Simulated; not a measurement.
Input (PBE0/def2-TZVP):

Input:
```yaml
crystal:
  periodic: [false, false, false]
  atoms:
    - {symbol: C, position_ang: [-0.00000000, -0.00000000, -1.22427249]}
    - {symbol: Cl, position_ang: [0.00000000, 0.00000000, 0.43209617]}
basis:
  gaussian:
    orbitals: def2-TZVP
hamiltonian:
  xc: {name: PBE0}
magnetization: {spin_polarized: true, initial_magnetization: 1}
relax: {f_tol: 0.003, max_steps: 100}
```

End of the output:

```
mean field -13550.29635954 eV, -497.9642064922 hartree, gradient 1.5e-5 eV, S^2 0.755436; 0 other end points of the search recorded, 0 dependent functions left out
the calculation of the forces begins
reference -13550.29637889 eV, -497.9642072036 hartree; 12, 11 occupied and 56, 57 virtual orbitals, 448 factors
relax step   5: F+E_penalty+E_count = -13550.29635954 eV  Δ(F+E_penalty+E_count) = -2.080e-7 eV  max|allowed force component| = 1.494e-6 eV/Å  Δτ_max = 0.0001 Å  (24 SCF iters, accepted)
integrals: 0.01 GiB planned
448 factors; their error is unknown
mean field: 0.17 GiB planned
mean field evaluation 64: about -13550.2964 eV, gradient 1.2e-4 eV
mean field -13550.29635954 eV, -497.9642064922 hartree, gradient 1.6e-5 eV, S^2 0.755436; 2 other end points of the search recorded, 0 dependent functions left out
the calculation of the forces begins
reference -13550.29637889 eV, -497.9642072036 hartree; 12, 11 occupied and 56, 57 virtual orbitals, 448 factors
Total energy: -13550.29637889 eV, -497.9642072036 hartree
Atom 0 at     0.000000     0.000000    -1.218512 Å, force    -0.000000    -0.000000    -0.000002 eV/Å
Atom 1 at    -0.000000    -0.000000     0.426336 Å, force    -0.000000    -0.000000     0.000002 eV/Å
Dipole moment:     0.000000    -0.000000     0.322411 e Å
```
